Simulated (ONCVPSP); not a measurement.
**Transferability test, ONCV potential for Am**

Am, optimised norm-conserving Vanderbilt (ONCV), made with ONCVPSP 4.0.1 (LDA (Perdew-Zunger), scalar-relativistic). Core [Xe] 4f14 5d10, reference 5f7 6s2 6p6 6d1 7s1. Waves: 6s+7s: rc 2.40 bohr, ncon 4, nbas 8, qcut 6.6 1/bohr, 2 projectors; 6p: rc 2.60 bohr, ncon 4, nbas 9, qcut 6.6 1/bohr, 2 projectors, debl 3.9 Ha; 6d: rc 2.65 bohr, ncon 4, nbas 9, qcut 3.3 1/bohr, 1 projector; 5f: rc 1.40 bohr, ncon 4, nbas 9, qcut 13.7 1/bohr, 2 projectors, debl 1.8 Ha. Local part: polynomial inside 1.25 bohr (lpopt 3, dvloc0 4 Ha). Core correction: Teter function, fcfact 5.75, rcfact 1.15.

Energies are relative to the spin-unpolarised reference configuration 5f7 6s2 6p6 6d1 7s1; without spin polarisation the order of configurations can differ from experiment. Not all tests gave a result: 1 of 4 tests not solved or not reliable.

```
valence configuration  charge  ΔE all-electron (eV)  error AE − PS (meV)
  5f7 6s2 6p6 6d0 7s2       0                -2.747                 +0.3
  5f7 6s2 6p6 6d0 7s1      +1                 3.900                 -5.6
  5f6 6s2 6p6 6d1 7s1      +1                 7.137                  +44
```

Levels in the configuration 5f6 6s2 6p6 6d1 7s1:

```
level  all-electron (eV)  pseudo (eV)
   5f            -12.532      -12.532
   6s            -60.692      -60.785
   6p            -31.896      -31.914
   6d             -8.125       -8.095
   7s            -10.039      -10.046
```

Note: no bound ghost flagged; GHOST(+) flagged for s at 57.2 eV, p at 170.1 eV.

Timing: the ONCVPSP run behind this took 7.1 s on one thread (processor not recorded).
